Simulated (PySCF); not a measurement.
Isomers of C5H3F3O, mass 136.014 u with the commonest isotopes. Computed with CAM-B3LYP/def2-SVPD in PySCF (dipole) on a GFN2-xTB geometry, gas phase. One conformer each, none proved a minimum here; rigid rotors.

Question: Order these by radius of gyration √(Σ m r²/M), largest first.
A. `CC(=O)C#CC(F)(F)F`
B. `[F:1][C:2]1=[CH:3][C@H:4]([F:5])[C:6]([F:7])=[CH:8][O:9]1` with C2–C3–C4–F5 102°, C3–C4–C6–F7 -166°, C6–C8–O9–C2 -6°, F1–C2–O9–C8 -172°
C. `[O:1]=[c:2]1[cH:3][c:4]1[CH2:5][C:6]([F:7])([F:8])[F:9]` with C3–C4–C5–C6 0°
D. `[CH2:1]=[CH:2][C:3](=[O:4])[C:5]([F:6])=[C:7]([F:8])[F:9]` with C1–C2–C3–O4 0°, C2–C3–C5–F6 0°

Answer: A (2.449 Å), C (2.221 Å), D (2.156 Å), B (1.995 Å).

Question: Order these by rotational constant C, smallest first.
A. `[CH2:1]=[CH:2][C:3](=[O:4])[C:5]([F:6])=[C:7]([F:8])[F:9]` with C1–C2–C3–O4 0°, C2–C3–C5–F6 0°
B. `CC#CC(=O)C(F)(F)F`
C. `[F:1][C:2]1=[CH:3][C@H:4]([F:5])[C:6]([F:7])=[CH:8][O:9]1` with C2–C3–C4–F5 102°, C3–C4–C6–F7 -166°, C6–C8–O9–C2 -6°, F1–C2–O9–C8 -172°
D. `CC(=O)C#CC(F)(F)F`

Answer: D (656.5 MHz), A (799.0 MHz), B (860.3 MHz), C (971.7 MHz).

Question: Order these by rotational constant B, smallest first.
A. `[CH2:1]=[CH:2][C:3](=[O:4])[C:5]([F:6])=[C:7]([F:8])[F:9]` with C1–C2–C3–O4 0°, C2–C3–C5–F6 0°
B. `[O:1]=[c:2]1[cH:3][c:4]1[CH2:5][C:6]([F:7])([F:8])[F:9]` with C3–C4–C5–C6 0°
C. `[F:1][C:2]1=[CH:3][C@H:4]([F:5])[C:6]([F:7])=[CH:8][O:9]1` with C2–C3–C4–F5 102°, C3–C4–C6–F7 -166°, C6–C8–O9–C2 -6°, F1–C2–O9–C8 -172°
D. `C(C(=O)C(F)(F)F)#CC`
E. `CC(=O)C#CC(F)(F)F`

Answer: E (698.9 MHz), B (842.9 MHz), D (1003 MHz), A (1053 MHz), C (1302 MHz).

```json
{"SMILES": "C=CC(=O)C(F)=C(F)F", "point group": "Cs", "Ia (u·Å²)": "152.67", "Ib (u·Å²)": "479.84", "Ic (u·Å²)": "632.51", "κ": "-0.80", "μa (D)": "1.56", "μb (D)": "1.66", "μc (D)": "0.01"}
{"SMILES": "FC1=C[C@H](F)C(F)=CO1", "point group": "C1", "Ia (u·Å²)": "174.65", "Ib (u·Å²)": "388.20", "Ic (u·Å²)": "520.12", "κ": "-0.66", "μa (D)": "0.49", "μb (D)": "0.81", "μc (D)": "1.39"}
{"SMILES": "O=c1cc1CC(F)(F)F", "point group": "Cs", "Ia (u·Å²)": "116.55", "Ib (u·Å²)": "599.59", "Ic (u·Å²)": "625.22", "κ": "-0.98", "μa (D)": "2.42", "μb (D)": "0.14", "μc (D)": "0.01"}
{"SMILES": "CC(=O)C#CC(F)(F)F", "point group": "Cs", "Ia (u·Å²)": "138.11", "Ib (u·Å²)": "723.15", "Ic (u·Å²)": "769.82", "κ": "-0.97", "μa (D)": "1.24", "μb (D)": "2.67", "μc (D)": "0.00"}
{"SMILES": "CC#CC(=O)C(F)(F)F", "point group": "near Cs", "Ia (u·Å²)": "175.11", "Ib (u·Å²)": "503.75", "Ic (u·Å²)": "587.44", "κ": "-0.86", "μa (D)": "4.54", "μb (D)": "1.62", "μc (D)": "0.01"}
```

Time and hardware: 5 timed runs behind this (TDDFT CAM-B3LYP/def2-SVPD; inputs of 12 atoms) took 42 s to 3 min of wall time each (median 1.7 min), on one thread of Arm Neoverse V2 or Intel Xeon at 2.5 GHz (where recorded). Some hosts were shared with other jobs, which can slow a run.
